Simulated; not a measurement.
The numbers below are computed, except where a source is named.
All-electron atom: neutral roentgenium in [Rn] 5f14 6d10 7s0.75 7d0.25 (fractional occupations, a model configuration). Code: a radial shooting solver on a logarithmic mesh with Libxc functionals. Model: scalar-relativistic Kohn-Sham, LDA (Slater exchange, VWN5 correlation), spin-polarised, spherical densities, point nucleus; open shells are filled with parallel spins first (spin-orbit coupling, left out, can overturn this in heavy ions).

Local quantities along the radius. ELF = 1/(1 + alpha^2) is the electron localisation function; alpha = (tau - tau_W)/tau_unif compares the Pauli kinetic energy density with that of the uniform gas (summed over spins). tau is taken from the large components.

r (bohr)	ELF	alpha
0.0005464	1.000	0.01073
0.0007958	1.000	0.01421
0.001168	1.000	0.01990
0.001702	0.999	0.02966
0.002498	0.998	0.04921
0.003638	0.992	0.09224
0.005342	0.959	0.2080
0.00778	0.777	0.5354
0.01142	0.396	1.235
0.01664	0.389	1.253
0.02442	0.695	0.6621
0.03557	0.713	0.6350
0.05222	0.368	1.310
0.07606	0.565	0.8770
0.1117	0.625	0.7748
0.1626	0.362	1.329
0.2388	0.704	0.6492
0.3478	0.319	1.463
0.5106	0.628	0.7692
0.7436	0.495	1.009
1.092	0.503	0.9937
1.59	0.530	0.9424
2.334	0.374	1.294
3.4	0.156	2.324
4.992	0.014	8.440
7.27	0.000	176.7
10.67	0.001	43.33
15.55	0.006	13.43
22.82	0.019	7.274
33.24	0.006	12.83

On this mesh the ELF has minima near r = 0.014, 0.052, 0.16, 0.35, 0.90 bohr, which separate the shells, and maxima near 0.029 (0.76), 0.092 (0.69), 0.24 (0.70), 0.51 (0.63), 1.3 (0.56).

Timing: the run behind this took 0.51 s on one thread (processor not recorded).
